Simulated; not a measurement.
Input (B2GP-PLYP/def2-TZVPD):

Input:
```yaml
crystal:
  periodic: [false, false, false]
  atoms:
    - {symbol: Mn, position_ang: [-0.00000000, -0.00000000, -1.40628783]}
    - {symbol: Br, position_ang: [0.00000000, 0.00000000, 1.00449130]}
basis:
  gaussian:
    orbitals: def2-TZVPD
hamiltonian:
  xc: {name: B2GP-PLYP}
magnetization: {spin_polarized: true, initial_magnetization: 6}
correlation: {electrons: outside_noble_gas}
```

Output:

```
Functional definition: B2GP-PLYP
integrals: 0.08 GiB planned
794 factors; integrals over basis functions are off by at most 1.2e-3 eV
mean field: 0.68 GiB planned
mean field evaluation 1: about -101337.2667 eV, gradient 1.7e1 eV
mean field evaluation 2: about -101337.3670 eV, gradient 1.7e1 eV
mean field evaluation 4: about -101339.4713 eV, gradient 2.8e0 eV
mean field evaluation 8: about -101339.6277 eV, gradient 2.1e-1 eV
mean field evaluation 16: about -101339.6282 eV, gradient 3.6e-4 eV
mean field -101339.62824320 eV, -3724.1626474705 hartree, gradient 6.8e-6 eV, S^2 12.003616; 0 other end points of the search recorded, 0 dependent functions left out
23 core orbitals not correlated
reference -101339.62833970 eV, -3724.1626510169 hartree; 10, 4 occupied and 72, 78 virtual orbitals, 794 factors
second order -7.92225821 eV of doubles, -0.00000000 eV of singles
Total energy: -101342.48035266 eV, -3724.2674605600 hartree
```

The spin state was set by rule; other spins were not relaxed.
